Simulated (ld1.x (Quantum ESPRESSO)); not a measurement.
# Pu TM: all-electron and pseudo phase curves

ld1.x (Quantum ESPRESSO) 7.5 input, shortened:

```
&input
   title='Pu', zed=94., rel=1, dft='PZ', iswitch=3,
   config='[Rn] 5f6 6d0 7s1.75 7p0'
 /
 &inputp
   pseudotype=2, tm=.true., lloc=1,
   nlcc=.true., new_core_ps=.true., rcore=1.35
 /
4
7S  1  0   1.75   0.00  2.95  2.95  0.0
6D  3  2   0.00   0.00  3.00  3.00  0.0
5F  4  3   6.00   0.00  1.60  1.60  0.0
6P  2  1   6.00   0.00  2.10  2.10  0.0
 &test
   configts(1)='5f6 6p6 6d0 7s1.75 7p0'
 /
```

The phase is arctan(r·u′/u) with u = r·R(r), unwrapped; energies in Ry, scanned from -4 to 5 Ry. A pole is an energy at which the radial function vanishes at the test radius. The pseudo phase is shifted by a multiple of π to meet the all-electron one at the reference energy, and phase errors are pseudo minus all-electron; the curves can meet again beyond the range given. Levels narrower than the energy grid can be missing from the lists of poles.

| channel | radius (bohr) | reference energy (Ry) | poles, all-electron | poles, pseudo | unbroken range about the reference energy with phases within 0.05 rad | phase error 1 Ry above the reference energy (rad) |
| --- | --- | --- | --- | --- | --- | --- |
| s | 3.24 | -0.39 | -3.70, 1.62 | -0.18, 1.87 | -3.6 to -0.3 | -3.087 |
| p | 3.24 | -1.76 | -1.63, 3.20 | -1.63, 2.92 | below 0.4 | -0.002 |
| d | 3.24 | -0.21 | 0.59 | 0.59 | below 2.0 | -0.003 |
| f | 3.24 | -0.26 | -0.19, 3.28 | -0.19, 3.40 | below 1.3 | +0.005 |

Note: ghost state, extra bound levels that the all-electron valence spectrum of the same l lacks: s at -2.40 eV. A true bound ghost makes a file unfit for plane-wave use.

Phases in the p channel:

| E (Ry) | all-electron | pseudo |
| --- | --- | --- |
| -4.00 | 1.396 | 1.396 |
| -3.76 | 1.388 | 1.388 |
| -3.52 | 1.379 | 1.379 |
| -3.28 | 1.368 | 1.368 |
| -3.04 | 1.354 | 1.353 |
| -2.80 | 1.335 | 1.335 |
| -2.56 | 1.306 | 1.306 |
| -2.32 | 1.256 | 1.255 |
| -2.08 | 1.113 | 1.112 |
| -1.84 | -0.669 | -0.670 |
| -1.60 | -1.597 | -1.597 |
| -1.36 | -1.709 | -1.710 |
| -1.12 | -1.765 | -1.766 |
| -0.88 | -1.810 | -1.811 |
| -0.64 | -1.855 | -1.858 |
| -0.40 | -1.911 | -1.915 |
| -0.16 | -1.986 | -1.995 |
| 0.08 | -2.101 | -2.119 |
| 0.32 | -2.300 | -2.343 |
| 0.56 | -2.691 | -2.796 |
| 0.80 | -3.359 | -3.514 |
| 1.04 | -3.939 | -4.043 |
| 1.28 | -4.242 | -4.304 |
| 1.52 | -4.401 | -4.444 |
| 1.76 | -4.496 | -4.529 |
| 2.00 | -4.559 | -4.587 |
| 2.24 | -4.605 | -4.630 |
| 2.48 | -4.639 | -4.663 |
| 2.72 | -4.668 | -4.691 |
| 2.96 | -4.692 | -4.716 |
| 3.20 | -4.713 | -4.739 |
| 3.44 | -4.732 | -4.761 |
| 3.68 | -4.750 | -4.784 |
| 3.92 | -4.769 | -4.808 |
| 4.16 | -4.787 | -4.836 |
| 4.40 | -4.808 | -4.871 |
| 4.64 | -4.830 | -4.916 |
| 4.88 | -4.856 | -4.982 |

The phases are scanned on a grid, which can step over a narrow ghost, so a range of agreement may be shorter than given.

Time and hardware: the calculation behind this needed 4.6 s on one thread (processor not recorded).
